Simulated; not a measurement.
Results of a calculation; reference values are marked as such.
Mc, 115 electrons, occupied as [Rn] 5f14 6d10 7s2 7p3 (a chosen configuration; the ground configuration is not known). Level of theory: scalar-relativistic Kohn-Sham, r2SCAN, spin-polarised, spherical densities, finite nucleus; open shells are filled with parallel spins first (spin-orbit coupling, left out, can overturn this in heavy ions); meta-GGA in the generalised Kohn-Sham scheme; Fermi nuclear charge, rms radius 6.1 fm (estimated from 0.836 A^(1/3) + 0.57 fm) (a radial shooting solver on a logarithmic mesh with Libxc functionals).

X-ray form factor f0, the Fourier transform of the density (f0(0) = 115):

sin(theta)/lambda (1/angstrom)  f0 (electrons)
0.05                                   113.352
0.1                                    109.192
0.15                                   103.921
0.2                                     98.424
0.25                                    93.054
0.3                                     87.949
0.4                                     78.753
0.5                                     70.954
0.6                                     64.369
0.8                                     53.923
1                                       46.088
1.25                                    38.905
1.5                                     33.669
2                                       25.935

Time and hardware: the calculation behind this took 0.35 s of wall time on one thread of Arm Neoverse V2. The host was shared with other jobs.
